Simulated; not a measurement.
C2H4OSi, SMILES `O=C[C][SiH3]` (charge 0, multiplicity 1).

Cartesian coordinates (Å):
SMILES: O=C[C][SiH3]
```xyz
8

O      1.7033    -1.0360    -0.2334
C      1.7630     0.2782    -0.1846
C      0.4862     0.2078     0.0102
Si    -1.2881    -0.0635     0.2638
H      2.6143     0.9401    -0.2871
H     -1.8691     1.2948     0.4114
H     -1.5259    -0.8641     1.4901
H     -1.8838    -0.7573    -0.9047
```
Charge 0, multiplicity 1.

Q: Give the natural occupations of the active orbitals, the CASSCF energy and the corrected energy for frozen-core SC-NEVPT2@CASSCF(2e,2o)/cc-pVTZ // PBE0-D3(BJ)/def2-TZVP.

A: 
natural occupations: 1.90, 0.10
CASSCF energy: -441.8062 Ha
corrected energy: -442.4433 Ha
